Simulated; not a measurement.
Trial structure: [InH2]+, start shape: bent 120.

```xyz
3

In     0.0000     0.0000    -0.5705
H      1.4821     0.0000     0.2852
H     -1.4821     0.0000     0.2852
```
Charge +1, spin multiplicity 1.

**Question.** Where does a relaxation with frozen-core CCSD(T)/def2-TZVP with def2 ECPs, restricted take it?

**Answer.** After 6 energy evaluations the energy has fallen by 22.7 kcal/mol and the intended bonds are there, in a shape that is linear. The end point (D∞h): minimum.

Final distances In1–H2 1.668 Å, In1–H3 1.668 Å; angles at In1 180°.

Frozen orbitals beyond the core potentials: 4. Bonds are judged by distance (1.2 times the sum of covalent radii, 1.32 for bridging hydrogen, 1.5 where pieces are held stiffly; atoms across a flat four-ring of two O, N, S or halogen bridges, and doubly bridged s-block atoms, are not joined).
